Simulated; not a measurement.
Isolated molecules relaxed with PBE0-D4/def2-TZVP; ΔE leaves out vibrations. CCSD(T)/CBS adds triple-zeta CCSD(T) − MP2 to the extrapolated MP2 energy (def2 sets, frozen cores). Scalar relativity is left out up to krypton. One conformer a species, not always the lowest.

Consider the ligand exchange at the Si–O bond: `[SiH3]O[CH2][ZnH]` + `[BH2][AlH][OH]` → `[BH2][AlH][O][SiH3]` + `O[CH2][ZnH]`.

`[SiH3]O[CH2][ZnH]`:

```xyz
10

Si   -0.610   -0.524   -1.589
O    -0.620   -0.033   -0.021
C     0.623    0.235    0.647
Zn    0.192    0.778    2.487
H    -2.024   -0.717   -1.990
H     0.147   -1.800   -1.740
H     0.039    0.498   -2.460
H     1.175    1.021    0.114
H     1.261   -0.659    0.630
H    -0.184    1.200    3.922
```

`[BH2][AlH][OH]`:

```xyz
7

B     0.885    0.967   -0.795
Al   -0.510   -0.071    0.421
O    -0.379   -1.769    0.443
H     0.670    1.233   -1.945
H     1.942    1.354   -0.383
H    -1.650    0.616    1.300
H    -0.958   -2.329    0.958
```

`[BH2][AlH][O][SiH3]`:

```xyz
10

B    -1.956   -1.038    1.241
Al   -0.702   -1.070   -0.470
O     0.523    0.090   -0.576
Si    1.640    1.264   -0.524
H    -2.967   -0.395    1.293
H    -1.714   -1.667    2.234
H    -0.814   -2.099   -1.675
H     1.447    2.206   -1.659
H     1.538    2.030    0.749
H     3.005    0.679   -0.613
```

`O[CH2][ZnH]`:

```xyz
7

O    -1.316   -0.716   -0.167
C    -0.458    0.421   -0.013
Zn    1.457   -0.036   -0.173
H    -1.208   -1.282    0.599
H    -0.697    0.971    0.907
H    -0.718    1.097   -0.833
H     2.939   -0.455   -0.320
```

| species | CCSD(T)/CBS(def2) energy (Eh) |
| --- | --- |
| `[SiH3]O[CH2][ZnH]` | -2184.28160 |
| `[BH2][AlH][OH]` | -344.39123 |
| `[BH2][AlH][O][SiH3]` | -634.71196 |
| `O[CH2][ZnH]` | -1893.96502 |

**Question.** Work out ΔE.

**Answer.** ΔE = (-634.71196) + (-1893.96502) − (-2184.28160) − (-344.39123) = -0.00415 Eh = -2.6 kcal/mol.

Largest T1 diagnostic among the species: 0.014.

Leaving LDA and LC-ωPBE aside and taking each functional with its dispersion term where it has one, the values, not all of them listed here, spread over 1.3 kcal/mol, from BHLYP-D4 to revPBE-D4. LDA lies +0.8 kcal/mol from PBE without D4. In def2-TZVPP, CCSD(T) changes the Hartree–Fock value by +1.9 kcal/mol (the triples alone add +0.3 kcal/mol) and MP2 by +2.4 kcal/mol.

Wall-clock times of runs on species here (7 to 10 atoms): revPBE-D4/def2-TZVPP single point (4 runs), 1.4 to 2.5 s each on 2 to 4 threads; PBE-D4/def2-TZVPP single point (4 runs), 1.6 to 3.1 s each on 2 to 4 threads; PBE0-D4/def2-TZVPP single point (4 runs), 1.8 to 3.2 s each on 2 to 4 threads; BHLYP-D4/def2-TZVPP single point (4 runs), 1.9 to 3.6 s each on 2 to 4 threads; CCSD(T)/def2-TZVPP single point (2 runs), 18 to 81 s each on 2 threads; PBE0-D4/def2-TZVP vibrational analysis (4 runs), 46 s to 2.2 min each on 2 to 4 threads. They ran on Arm Neoverse V1 or Arm Neoverse V2 (where recorded). Some hosts were shared, and the program was a development build.
